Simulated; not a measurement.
Ionisation ladder of bohrium, from Bh+ to Bh3+. Each ion is in the ground configuration listed by NIST, and IE = E(next ion) - E(this ion). Calculated with a radial shooting solver on a logarithmic mesh with Libxc functionals: scalar-relativistic Kohn-Sham, r2SCAN, spin-unpolarised, spherical densities, finite nucleus; meta-GGA in the generalised Kohn-Sham scheme; Fermi nuclear charge, rms radius 5.97 fm (estimated from 0.836 A^(1/3) + 0.57 fm).

| species | configuration | E (hartree) | IE, Delta-SCF (eV) | -e(HOMO) (eV) | HOMO | IE, NIST (eV) | kind | error (eV) |
|---|---|---|---|---|---|---|---|---|
| Bh+ | [Rn] 5f14 6d4 7s2 | -41484.6868 | 18.891 | 13.095 | 6d | 17.5 | semi-emp. | +1.391 |
| Bh2+ | [Rn] 5f14 6d4 7s1 | -41483.9926 | 26.596 | 21.632 | 6d | 26.7 | semi-emp. | -0.104 |
| Bh3+ | [Rn] 5f14 6d4 | -41483.0152 | 36.310 | 30.735 | 6d | 37.3 | semi-emp. | -0.990 |

Reference values: NIST Atomic Spectra Database (exp. = measured, semi-emp. = semi-empirical, theory = theoretical value adopted there). The ionisation energy per charge of the ion left behind rises most, in proportion, at Bh3+ ([Rn] 5f14 6d4), from 8.865 to 9.078 eV. Against the entries that are not theoretical the mean signed error is +1.6 % and the largest +7.9 %. Spin polarisation and multiplet splitting are left out, so open shells lie too high by an amount that depends on their filling. Spin-orbit splitting is averaged out at the scalar-relativistic level.

Beside tabulated values, note that spin-unpolarised runs miss the spin-polarisation part of the exchange energy of open shells, and scalar-relativistic runs lack spin-orbit coupling.

Cost: 4 timed runs behind this took 0.18 to 3.7 s of wall time each, on one thread (processor not recorded).
